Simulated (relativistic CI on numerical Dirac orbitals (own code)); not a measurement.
**One change at a time: Md⁴¹⁺**

Base calculation: Dirac-Coulomb-Breit CI, KLI orbitals optimised for each configuration, a model potential for QED, unscaled Slater integrals.

CI space (outside the closed core [Kr]): 4d10 4f14, 4d10 4f13 5s, 4d10 4f12 5s2, 4d10 4f13 5p, 4d10 4f12 5s 5p, 4d10 4f13 5d, 4d10 4f12 5p2, 4d10 4f12 5s 5d, 4d9 4f14 5s, 4d9 4f13 5s2, 4d10 4f12 5p 5d, 4d10 4f13 5f, 4d9 4f13 5s 5p, 4d9 4f14 5p, 4d10 4f13 6s, 4d10 4f12 5d2. Levels of other configurations are missing.

Variants: (1) P86 correlation estimate; (2) Breit term removed. Shifts of the energy above 4d10 4f14 1S_0, in eV, for the lowest level and the first level of each name with at least 55 % of one term (blank where a level changes its place among those of its configuration and J or its character, or is not in the variant):

```
                Level     Base    Δ(1)    Δ(2)
       4d10 4f14 1S_0    0.000   0.000   0.000
   4d10 4f13 5s 3F°_4  273.004  +1.524  -1.403
   4d10 4f13 5s 3F°_2  293.559  +1.524  -0.844
    4d10 4f13 5p 3D_3  361.634  +1.795  -2.564
    4d10 4f13 5p 3G_3  382.407  +1.795  -1.896
    4d10 4f13 5p 3G_5  502.707  +1.795  -1.029
    4d10 4f13 5p 3F_4  506.494  +1.795  -1.079
    4d10 4f13 5p 3D_1  521.282  +1.795  -0.530
   4d10 4f12 5s2 3H_6  556.244  +2.829  -2.746
   4d10 4f12 5s2 3F_4  558.195  +2.829  -2.998
   4d10 4f12 5s2 3H_5  576.052  +2.829  -2.228
   4d10 4f12 5s2 3P_0  576.279  +2.829  -3.429
   4d10 4f12 5s2 3F_3  579.005  +2.829  -2.458
   4d10 4f12 5s2 3P_2  585.119  +2.829  -2.501
   4d10 4f12 5s2 1I_6  586.520  +2.829  -2.001
   4d10 4f12 5s2 3P_1  589.312  +2.829  -2.764
   4d10 4f12 5s2 3H_4  597.837  +2.829  -1.650
   4d10 4f12 5s2 1S_0  618.990  +2.829  -2.272
   4d10 4f13 5d 3P°_2  636.239  +2.042  -0.758
4d10 4f12 5s 5p 3P°_0  655.429  +3.068  -4.518
   4d10 4f13 5d 3H°_4  659.187  +2.043  -0.029
   4d10 4f13 5d 3F°_2  660.372  +2.044  -0.112
```

At this charge energies of transitions that change n are usually good to better than 1 %, and those within a shell (Δn = 0) to a few per cent.

Ionisation energy from the two ground configurations alone: base 1993.71 eV; P86 correlation estimate 1996.05 eV; Breit term removed 1994.22 eV. The NIST ASD value (theoretical) is 1840 eV. The gap of more than 2 % comes from missing correlation, or from a tabulated value that is itself an estimate.

LS names give the leading component of a level, which can be under half, so a name can repeat, a term be missing and a line seem to break the LS rules.

Time and hardware: 3 timed runs behind this took 0.99 to 1.3 s of wall time each, on one thread (processor not recorded).
